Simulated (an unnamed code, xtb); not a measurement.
# Relative energy of two isomers of C5H5BClN

Structure X: `Bc1ccc(Cl)nc1`, a singlet. Structure Y: `Bc1cncc(Cl)c1`, a singlet. Both are isolated molecules in the gas phase, relaxed with B3LYP-D3(BJ)/def2-SVP; the shapes shown needn't be the lowest conformers.

X (Å):

```xyz
13

C    -0.2108   -1.2984   -0.8971
C    -1.3777   -0.5452   -0.6263
C    -1.4938    0.1714    0.5569
C    -0.4118    0.1085    1.4508
C     0.7896   -1.2627    0.0984
B    -0.0245   -2.1118   -2.1893
Cl   -0.5217    0.9969    2.9494
N     0.6951   -0.5802    1.2403
H     0.9915   -2.7366   -2.3696
H    -0.8935   -2.1276   -3.0264
H    -2.1923   -0.5290   -1.3552
H    -2.3768    0.7626    0.8002
H     1.7190   -1.8246   -0.0488
```

Y (Å):

```xyz
13

C    -0.4940   -1.4993   -0.7022
C    -1.4393   -1.5099    0.3483
C    -0.7375    0.4980    1.1859
C     0.2419    0.6215    0.1885
C     0.3674   -0.3837   -0.7649
B    -0.4150   -2.6522   -1.7230
Cl    1.2772    2.0218    0.1612
N    -1.5606   -0.5476    1.2623
H    -1.1696   -3.5886   -1.6351
H     0.4010   -2.6200   -2.6107
H    -2.1309   -2.3550    0.4396
H    -0.8428    1.2853    1.9406
H     1.1235   -0.3059   -1.5490
```

Quicker runs give these differences E(Y) − E(X): GFN2-xTB +1.7 kcal/mol; HF/STO-3G +1.3 kcal/mol (at GFN2-xTB geometries); r2SCAN-D4/def2-SVP +3.9 kcal/mol (at GFN2-xTB geometries).

**Question.** Estimate E(Y) − E(X) at the level CCSD(T)/def2-SVP + ΔMP2/def2-TZVPP.

**Answer.** Calculated at CCSD(T)/def2-SVP + ΔMP2/def2-TZVPP: E(Y) − E(X) = +2.5 kcal/mol, so structure X lies lower.

The same difference at several levels:

```
                             level               geometry  E(Y) − E(X) (kcal/mol)  departure from the last row (kcal/mol)  job, with rough time for the two
                          GFN2-xTB               GFN2-xTB                      +1.7                                    −0.8                      optimisation
                         HF/STO-3G               GFN2-xTB                      +1.3                                    −1.1              single point, 0.46 s
                r2SCAN-D4/def2-SVP               GFN2-xTB                      +3.9                                    +1.4               single point, 3.2 s
             B3LYP-D3(BJ)/def2-SVP  B3LYP-D3(BJ)/def2-SVP                      +3.3                                    +0.8                optimisation, 32 s
                       HF/def2-SVP  B3LYP-D3(BJ)/def2-SVP                      +2.8                                    +0.3           part of the CCSD(T) run
                      MP2/def2-SVP  B3LYP-D3(BJ)/def2-SVP                      +2.9                                    +0.4           part of the CCSD(T) run
                  CCSD(T)/def2-SVP  B3LYP-D3(BJ)/def2-SVP                      +2.5                                     0.0                      single point
CCSD(T)/def2-SVP + ΔMP2/def2-TZVPP  B3LYP-D3(BJ)/def2-SVP                      +2.5                                                        single point, 51 s
```

As drawn, both hold the same kinds of bond in the same numbers.

The levels shown agree on the order. The largest departure from CCSD(T)/def2-SVP + ΔMP2/def2-TZVPP is that of r2SCAN-D4/def2-SVP, 1.4 kcal/mol. The last row adds to CCSD(T) the change of the MP2 difference between the two basis sets, here 0.0 kcal/mol.

With thermal terms from frequencies at re-optimised GFN2-xTB minima (ideal gas, soft modes damped towards free rotors, one conformer each, 298.15 K, 1 atm): the zero-point term adds −0.1 kcal/mol; ΔH is +2.4 and ΔG +2.3 kcal/mol.

The correlated steps freeze 12 core orbitals. Run with the unnamed code, xtb 6.7.1; the last row on 2 threads of Intel(R) Xeon(R) 6975P-C (Granite Rapids) on a shared host.
